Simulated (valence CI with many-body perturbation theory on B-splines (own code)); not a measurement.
# E1 line list for Ts35+

Method: relativistic CI+MBPT: four valence electrons over a frozen Dirac-Fock core [Xe] 4f14 5d10, a basis of 7 s, 7 p, 7 d, 7 f, 4 g, 2 h functions for each j, with the one-electron correlation potential Σ1 (screened to all orders), the two-electron term Σ2, the three-electron term Σ3, Breit, model QED; selected single and double excitations, second order for the rest, scaled by the run's own slope (own B-spline code, finite nucleus).

No measured spectrum was set against this ion. As an estimate, large intervals hold to a few tenths of a per cent, small ones and those within an open d or f shell to about a per cent. The start configuration was taken from a lighter ion of the sequence.

Lines 1 to 50 of 531 in falling wavelength, among levels below 532840 cm⁻¹, chosen from the strongest by gf and those to the six lowest levels. Wavelengths and rates use the calculated energies. Electric multipoles are in the length gauge, E1 and E2 with the static RPA response of the core. Weak lines are less certain than strong ones. Lines between different terms over intervals too small for the method are left out, as are lines whose strength nearly cancels. Where a level lies close to another of its J and parity, the split of strength between their lines is uncertain. The highest levels of a list are the least certain.

Levels are named by their leading jj configuration (3d3/2^4 stands for four electrons in 3d with j = 3/2), which in mixed levels can hold well under half, so a name can repeat and another be missing. Letters in brackets count levels of one name in rising energy.

| λ vac (nm) | Upper | Lower | A (s⁻¹) | S (a.u.) with core polarisation | S without |
| --- | --- | --- | --- | --- | --- |
| 213.1 | (5f5/2 5f7/2^3) J=7 [c] | (5f5/2^2 5f7/2 6s) J=8 | 5.80e+03 | 4.16e-04 | 6.27e-04 |
| 173.6 | (5f5/2^2 5f7/2 6s) J=7 [b] | (5f5/2^2 5f7/2^2) J=8 [c] | 5.48e+03 | 2.12e-04 | 3.14e-04 |
| 162.5 | (5f5/2 5f7/2^2 6s) J=3 [e] | (5f5/2 5f7/2^3) J=4 [e] | 1.41e+04 | 2.09e-04 | 3.18e-04 |
| 147.9 | (5f5/2^3 6s) J=4 | (5f5/2^3 5f7/2) J=4 [a] | 7.57e+02 | 1.09e-05 | 1.65e-05 |
| 139.6 | (5f5/2^2 5f7/2^2) J=1 [b] | (5f5/2^3 6s) J=2 [a] | 3.30e+04 | 1.33e-04 | 2.00e-04 |
| 133.5 | (5f5/2 5f7/2^3) J=4 [d] | (5f5/2^2 5f7/2 6s) J=5 [b] | 1.32e+04 | 1.40e-04 | 2.12e-04 |
| 129.7 | (5f5/2 5f7/2^2 6s) J=8 [b] | (5f5/2 5f7/2^3) J=8 [b] | 1.37e+04 | 2.51e-04 | 3.71e-04 |
| 128.3 | (5f5/2^2 5f7/2 6s) J=2 [d] | (5f5/2^2 5f7/2^2) J=3 [c] | 2.48e+04 | 1.29e-04 | 1.92e-04 |
| 128.0 | (5f5/2 5f7/2^2 6s) J=4 [e] | (5f5/2 5f7/2^3) J=5 [d] | 1.91e+04 | 1.78e-04 | 2.64e-04 |
| 123.0 | (5f5/2 5f7/2 6s^2) J=5 | (5f5/2 5f7/2^2 6s) J=6 [c] | 2.08e+04 | 2.10e-04 | 3.15e-04 |
| 122.5 | (5f5/2^3 6s) J=5 | (5f5/2^3 5f7/2) J=4 [a] | 4.14e+02 | 4.13e-06 | 5.84e-06 |
| 120.7 | (5f5/2^2 5f7/2 6s) J=3 [d] | (5f5/2^2 5f7/2^2) J=4 [d] | 2.19e+04 | 1.33e-04 | 1.97e-04 |
| 120.3 | (5f5/2 5f7/2^3) J=5 [d] | (5f5/2^2 5f7/2 6s) J=5 [b] | 1.18e+04 | 1.11e-04 | 1.68e-04 |
| 117.8 | (5f5/2 5f7/2^2 6s) J=5 [d] | (5f5/2 5f7/2^3) J=6 [b] | 1.59e+04 | 1.42e-04 | 2.13e-04 |
| 115.5 | (5f7/2^3 6s) J=3 | (5f7/2^4) J=4 [b] | 3.03e+04 | 1.62e-04 | 2.42e-04 |
| 112.6 | (5f5/2^2 5f7/2 6s) J=4 [d] | (5f5/2^2 5f7/2^2) J=5 [d] | 3.14e+04 | 1.99e-04 | 2.95e-04 |
| 111.6 | (5f5/2 5f7/2^2 6s) J=3 [e] | (5f5/2 5f7/2^3) J=3 [d] | 2.59e+04 | 1.25e-04 | 1.86e-04 |
| 110.8 | (5f7/2^3 6s) J=2 | (5f7/2^4) J=2 [a] | 4.96e+04 | 1.67e-04 | 2.53e-04 |
| 110.4 | (5f5/2 5f7/2^2 6s) J=2 [a] | (5f5/2^2 5f7/2^2) J=2 [f] | 3.62e+04 | 1.20e-04 | 1.80e-04 |
| 109.9 | (5f7/2^3 6s) J=5 [b] | (5f7/2^4) J=5 | 1.61e+04 | 1.16e-04 | 1.76e-04 |
| 109.8 | (5f5/2^2 5f7/2^2) J=4 [f] | (5f5/2^3 6s) J=5 | 4.56e+04 | 2.68e-04 | 4.03e-04 |
| 109.7 | (5f7/2^3 6s) J=2 | (5f5/2 5f7/2^3) J=1 [c] | 4.38e+04 | 1.43e-04 | 2.10e-04 |
| 108.8 | (5f5/2 5f7/2^2 6s) J=3 [e] | (5f5/2 5f7/2^3) J=2 [c] | 2.07e+04 | 9.23e-05 | 1.37e-04 |
| 106.7 | (5f7/2^3 6s) J=6 | (5f5/2 5f7/2^3) J=6 [d] | 2.74e+04 | 2.13e-04 | 3.16e-04 |
| 105.9 | (5f5/2 5f7/2^2 6s) J=3 [b] | (5f5/2 5f7/2^3) J=3 [a] | 2.94e+04 | 1.21e-04 | 1.83e-04 |
| 105.4 | (5f5/2^3 6s) J=5 | (5f5/2^3 5f7/2) J=5 [a] | 1.41e+03 | 8.99e-06 | 1.36e-05 |
| 105.4 | (5f5/2 5f7/2^2 6s) J=7 [c] | (5f5/2 5f7/2^3) J=6 [a] | 3.91e+04 | 3.39e-04 | 5.09e-04 |
| 105.0 | (5f5/2^2 5f7/2 6s) J=7 [b] | (5f5/2^2 5f7/2^2) J=8 [b] | 1.62e+04 | 1.39e-04 | 2.09e-04 |
| 105.0 | (5f7/2^3 6s) J=2 | (5f5/2^2 6s^2) J=2 | 8.66e+04 | 2.47e-04 | 3.74e-04 |
| 104.9 | (5f5/2^2 5f7/2 6s) J=5 [a] | (5f5/2^3 5f7/2) J=6 [b] | 3.41e+04 | 2.14e-04 | 3.15e-04 |
| 103.3 | (5f5/2^3 6s) J=1 | (5f5/2^3 5f7/2) J=1 [a] | 2.04e+03 | 3.34e-06 | 4.90e-06 |
| 102.5 | (5f5/2 5f7/2^2 6s) J=2 [d] | (5f5/2 5f7/2^3) J=3 [b] | 4.90e+04 | 1.30e-04 | 1.96e-04 |
| 102.3 | (5f5/2 5f7/2^2 6s) J=4 [d] | (5f5/2 5f7/2^3) J=5 [b] | 2.52e+04 | 1.20e-04 | 1.79e-04 |
| 101.3 | (5f5/2 5f7/2^2 6s) J=6 [d] | (5f5/2 5f7/2^3) J=7 [b] | 1.98e+04 | 1.32e-04 | 1.99e-04 |
| 100.5 | (5f7/2^3 6s) J=1 | (5f5/2^2 6s^2) J=2 | 5.86e+04 | 8.80e-05 | 1.32e-04 |
| 100.2 | (5f5/2 5f7/2 6s^2) J=6 | (5f5/2 5f7/2^2 6s) J=6 [d] | 2.04e+04 | 1.32e-04 | 1.87e-04 |
| 99.07 | (5f5/2 5f7/2^2 6s) J=1 [a] | (5f5/2^2 5f7/2^2) J=2 [f] | 7.82e+04 | 1.13e-04 | 1.68e-04 |
| 98.79 | (5f5/2 5f7/2^2 6s) J=5 [d] | (5f5/2 5f7/2^3) J=6 [a] | 2.97e+04 | 1.56e-04 | 2.35e-04 |
| 98.18 | (5f5/2 5f7/2^2 6s) J=4 [c] | (5f5/2 5f7/2^3) J=4 [a] | 3.55e+04 | 1.49e-04 | 2.25e-04 |
| 97.53 | (5f7/2^3 6s) J=4 | (5f5/2 5f7/2^3) J=4 [e] | 2.17e+04 | 8.96e-05 | 1.36e-04 |
| 97.52 | (5f5/2^3 6s) J=2 [a] | (5f5/2^3 5f7/2) J=1 [a] | 5.80e+03 | 1.33e-05 | 2.02e-05 |
| 96.78 | (5f5/2 5f7/2 6s^2) J=4 | (5f5/2 5f7/2^2 6s) J=5 [b] | 2.47e+04 | 9.96e-05 | 1.50e-04 |
| 96.24 | (5f5/2 5f7/2^2 6s) J=6 [d] | (5f5/2 5f7/2^3) J=6 [a] | 1.68e+04 | 9.60e-05 | 1.44e-04 |
| 95.95 | (5f5/2 5f7/2^2 6s) J=7 [a] | (5f5/2^2 5f7/2^2) J=7 [c] | 1.77e+04 | 1.16e-04 | 1.73e-04 |
| 95.11 | (5f5/2 5f7/2^3) J=5 [d] | (5f5/2^2 5f7/2 6s) J=6 [a] | 2.57e+04 | 1.20e-04 | 1.80e-04 |
| 94.54 | (5f5/2^2 5f7/2 6s) J=3 [a] | (5f5/2^3 5f7/2) J=2 [c] | 3.09e+04 | 9.01e-05 | 1.31e-04 |
| 93.30 | (5f5/2^2 5f7/2 6s) J=5 [b] | (5f5/2^3 5f7/2) J=5 [c] | 1.94e+04 | 8.55e-05 | 1.29e-04 |
| 93.12 | (5f7/2^3 6s) J=5 [b] | (5f5/2 5f7/2^3) J=5 [e] | 4.90e+04 | 2.15e-04 | 3.24e-04 |
| 92.15 | (5f7/2^3 6s) J=5 [b] | (5f5/2 5f7/2^3) J=6 [d] | 1.60e+05 | 6.80e-04 | 1.01e-03 |
| 91.89 | (5f5/2 5f7/2 6s^2) J=6 | (5f5/2 5f7/2^2 6s) J=7 [c] | 5.48e+04 | 2.73e-04 | 4.07e-04 |

The run behind this needed 3.9 min (wall time) on one thread of Intel Xeon at 2.3 GHz. The host was shared with other jobs.
